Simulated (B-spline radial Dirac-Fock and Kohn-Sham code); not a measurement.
# Photoemission from Ra at 3990 eV, detector at θ = 45°, φ = 0°

System: the Ra atom, configuration [Rn] 7s2. Calculated with a radial finite-basis atomic code, using Dirac-Hartree-Slater photoionisation with a Latter tail; cross sections with all multipoles, angular parameters from the dipole term and its interference with E2. Thresholds are tabulated edges, those marked * orbital energies of the model. For linearly polarised light dσ/dΩ = σ/(4π) [1 + β P₂(cos θ) + (δ + γ cos²θ) sin θ cos φ], with θ from the polarisation vector and φ the angle between the beam and the projection of the electron momentum on the plane normal to the polarisation. The dipole factor is 1 + βP₂ and the non-dipole term is the rest of the bracket. Open shells are filled statistically over j.

```
subshell  threshold (eV)  σ (kb)     β      γ       δ  dipole factor  non-dipole term  dσ/dΩ (kb/sr)
   3p3/2          3792.0    76.6  0.63   0.21   0.206          1.158           +0.222           8.41
   3d3/2          3248.0     128  0.76  -0.30  -0.013          1.191           -0.115           11.0
   3d5/2          3105.0     177  0.95  -0.29  -0.003          1.237           -0.104           15.9
      4s          1208.0    7.23  1.82   0.46  -0.003          1.456           +0.162          0.930
   4p1/2          1058.0    9.18  1.66   0.11  -0.007          1.415           +0.034           1.06
   4p3/2           879.0    20.9  1.66  -0.02   0.002          1.414           -0.007           2.34
   4d3/2           636.0    21.6  1.38   0.12   0.044          1.345           +0.072           2.43
   4d5/2           603.0    29.5  1.36   0.18   0.040          1.340           +0.093           3.36
   4f5/2           299.0    9.30  1.04   0.74   0.171          1.260           +0.384           1.22
   4f7/2           299.0    11.6  1.01   0.77   0.172          1.253           +0.393           1.52
      5s           254.0    1.90  1.84   0.28  -0.003          1.459           +0.098          0.235
   5p1/2           200.0    2.19  1.72   0.03  -0.009          1.430           +0.003          0.249
   5p3/2           153.0    4.66  1.71  -0.05   0.003          1.429           -0.015          0.524
   5d3/2           68.00    3.62  1.43   0.19   0.043          1.358           +0.098          0.419
   5d5/2           68.00    4.89  1.39   0.25   0.040          1.347           +0.118          0.570
      6s          38.98*   0.369  1.84   0.25  -0.003          1.460           +0.086         0.0454
   6p1/2          24.33*   0.354  1.73   0.02  -0.009          1.432           -0.001         0.0403
   6p3/2          18.06*   0.696  1.72  -0.05   0.003          1.431           -0.015         0.0784
      7s           4.55*  0.0349  1.84   0.24  -0.003          1.460           +0.084        0.00429
```
